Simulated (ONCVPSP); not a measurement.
**What the settings do to the ONCV potential of U**

Base potential:

ONCVPSP 4.0.1 input, shortened (lines: element, Z, core and valence counts, functional; n l f; lmax; l rc ep ncon nbas qcut; lloc lpopt rc5 dvloc0; l nproj debl; icmod fcfact rcfact), PBEsol, scalar-relativistic:

```
  U 92.00   13    5  -116133      upf
    1    0    2.00
    2    0    2.00
    2    1    6.00
    3    0    2.00
    3    1    6.00
    3    2   10.00
    4    0    2.00
    4    1    6.00
    4    2   10.00
    4    3   14.00
    5    0    2.00
    5    1    6.00
    5    2   10.00
    5    3    3.00
    6    0    2.00
    6    1    6.00
    6    2    1.00
    7    0    2.00
    3
    0    2.50    0.00    4    7    6.10
    1    1.85    0.00    3    7    3.80
    2    4.00    0.00    4    8    4.10
    3    1.65    0.00    4    8    8.70
    4    5    1.65    0.00
    0    2    2.30
    1    2    2.20
    2    2    2.50
    3    2    3.20
    3    5.50    1.35
```

All-electron outer shells of the reference configuration (PBEsol, scalar-relativistic, ld1.x):

```tsv
shell	level (eV)	outermost node (bohr)	outermost maximum (bohr)
5d	-98.94	0.43	0.80
6s	-47.92	0.78	1.35
6p	-23.26	0.89	1.61
7s	-4.27	1.75	3.46
5f	-3.36	0.44	1.07
6d	-2.35	1.07	2.41
```

Cutoffs, loose and tight: the cutoffs (Ha) at which the residual kinetic energy of the hardest occupied pseudo-wave falls to 1 and 0.1 mHa per electron. They do not see the model core or the augmentation charge, which bear on the density cutoff. Test errors are all-electron minus pseudo excitation energies from the reference, over the configurations 5f3 6s2 6p6 6d1 7s1; 5f3 6s2 6p6 6d1 7s0; 5f3 6s2 6p6 6d0 7s0; 5f3 6s1 6p6 6d1 7s2. A dash means not determined; rows that change the core or the reference have their own tests. The largest error is taken over the tests solved by every variant that gives reliable tests at all: 5f3 6s1 6p6 6d1 7s2; 5f3 6s2 6p6 6d1 7s0; 5f3 6s2 6p6 6d1 7s1.

```csv
change,outcome,"cutoff, loose","cutoff, tight",bound ghosts,GHOST(+) flags above zero,largest test error (meV)
base,generated,40 Ha,65 Ha,none,"s, p",-142
s: qcut 4.3; p: qcut 2.7; d: qcut 2.9; f: qcut 6.1,generated,99 Ha,127 Ha,none,"s, p, d",-297
d: qcut 5,generated,40 Ha,65 Ha,none,"s, p",-139
"core correction Teter function, fcfact 2.2, rcfact 1.35",generated,40 Ha,65 Ha,none,"s, p",-134
"core correction Teter function, fcfact 4, rcfact 1.65",generated,40 Ha,65 Ha,none,"s, p",-152
s: qcut 4.2,generated,40 Ha,65 Ha,none,"s, p",-253
s: nbas 9,generated,40 Ha,65 Ha,none,"s, p",-140
reference 5f3 6s2 6p6 6d1 7s1,generated,40 Ha,65 Ha,none,"s, p",-67
```

What comes out with this change to the base: core correction Teter function, fcfact 5.5, rcfact 2.1?

outcome: generated; cutoff, loose: 40 Ha; cutoff, tight: 65 Ha; bound ghosts: none; GHOST(+) flags above zero: s, p; largest test error (meV): -197.

Time and hardware: 9 timed runs behind this took 6.2 to 7.7 s of wall time each (median 6.7 s), on one thread (processor not recorded).
